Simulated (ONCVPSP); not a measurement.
**Po (Z = 84): what ONCVPSP 4.0.1 does with a changed input**

Command:

```bash
oncvpspr.x < Po.dat > Po.out
```

Input:

```
# ATOM AND REFERENCE CONFIGURATION
# atsym  z   nc   nv     iexc    psfile
  Po 84.00   10    5        4      upf
#
#   n    l    f
    1    0    2.00
    2    0    2.00
    2    1    6.00
    3    0    2.00
    3    1    6.00
    3    2   10.00
    4    0    2.00
    4    1    6.00
    4    2   10.00
    4    3   14.00
    5    0    2.00
    5    1    6.00
    5    2   10.00
    6    0    2.00
    6    1    2.00
#
# PSEUDOPOTENTIAL AND OPTIMIZATION
# lmax
    2
#
#   l,   rc,      ep,       ncon, nbas, qcut
    0    1.15    0.00    5    9    9.10
    1    1.35    0.00    3    6    9.20
    2    1.80    0.00    4    8   10.20
#
# LOCAL POTENTIAL
# lloc, lpopt,  rc(5),   dvloc0
    4    3    0.95    0.00
#
# VANDERBILT-KLEINMAN-BYLANDER PROJECTORs
# l, nproj, debl
    0    2    1.60
    1    2    2.10
    2    2    1.60
#
# MODEL CORE CHARGE
# icmod, fcfact, rcfact
    3    2.00    1.45
#
# LOG DERIVATIVE ANALYSIS
# epsh1, epsh2, depsh
   -8.00    5.00    0.04
#
# OUTPUT GRID
# rlmax, drl
    6.00    0.00
#
# TEST CONFIGURATIONS
# ncnf
    4
# nvcnf
#   n    l    f
    5
    5    0    2.00
    5    1    6.00
    5    2   10.00
    6    0    2.00
    6    1    4.00
#
    5
    5    0    2.00
    5    1    6.00
    5    2   10.00
    6    0    2.00
    6    1    3.00
#
    5
    5    0    2.00
    5    1    6.00
    5    2   10.00
    6    0    2.00
    6    1    1.00
#
    5
    5    0    1.00
    5    1    6.00
    5    2   10.00
    6    0    2.00
    6    1    4.00
#
```

This is an input that runs to its end, with one change: drl set to zero.

How does the run end?

The program refuses the input: "test_data: must have drl > 0.0".

```
ONCVPSP  (Optimized Norm-Conservinng Vanderbilt PSeudopotential)
relativistic version 4.0.1

test_data: must have drl > 0.0
ERROR: test_data found   1 ERROR; stopping
```
